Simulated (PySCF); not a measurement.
Ligands exchanged one at a time, B N(CH3)2-I. Isolated molecules, 0 K electronic values unless said otherwise. One relaxed conformer stands for each flexible species; it need not be the lowest. Strings in code marks are SMILES.

The numbers are results of PBE-D3(BJ)/def2-TZVP // B3LYP-D3(BJ)/def2-SVP in PySCF, not measurements. All candidates: neutral, multiplicity 1. Excitations are Tamm–Dancoff values on a coarser integration grid. The basis has no diffuse functions, so Rydberg states are missing or too high.

```
Property              Result
-------------------  -------
T1 excitation (TDA)  4.59 eV
HOMO–LUMO gap        4.64 eV
S1 excitation (TDA)  4.65 eV
```

Which member has these values?
(A) `CN(C)B(N(C)C)N(C)C`
(B) `CN(C)B(I)N(C)C` (C–N–B–I torsion 150°, I–B–N–C torsion -24°)
(C) `IB(I)I`
(D) `CN(C)B(I)I` (C–N–B–I torsion 0°)

A, `CN(C)B(N(C)C)N(C)C`. The others give `IB(I)I`: 2.93 eV, 3.01 eV, 3.08 eV; `CN(C)B(I)N(C)C` (C–N–B–I torsion 150°, I–B–N–C torsion -24°): 4.59 eV, 4.87 eV, 5.12 eV; `CN(C)B(I)I` (C–N–B–I torsion 0°): 4.43 eV, 4.51 eV, 4.55 eV
